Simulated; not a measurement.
Gas-phase reaction 8 R1 + R2 → P1 + 6 P2, each structure at its B3LYP-D3(BJ)/def2-TZVP stationary point, reached from a drawn start (curvature not checked).
R1: H atom, charge 0, multiplicity 2.
P1, H2S (SMILES S) (charge 0, multiplicity 1):
```xyz
3

S      0.0000     0.0000     0.6187
H      0.0000     0.9702    -0.3093
H      0.0000    -0.9702    -0.3093
```
P2: HF (SMILES F), charge 0, multiplicity 1.
R2: F6S (SMILES F[S](F)(F)(F)(F)F), charge 0, multiplicity 1.

P less R. No zero-point or thermal terms.

Frozen-core correlation throughout.

Programs: an electronic-structure code with Gaussian orbitals. No computed number here is a measurement.

### Question
Estimate the reaction energy that BHLYP/def2-TZVPP returns for this input.

### Answer
-2308 kJ/mol

### Question
What is the computed reaction energy (CCSD(T)/cc-pV(T+d)Z)?

### Answer
-2288 kJ/mol

### Question
Give the reaction energy at the level HF/cc-pV(Q+d)Z.

### Answer
-1970 kJ/mol
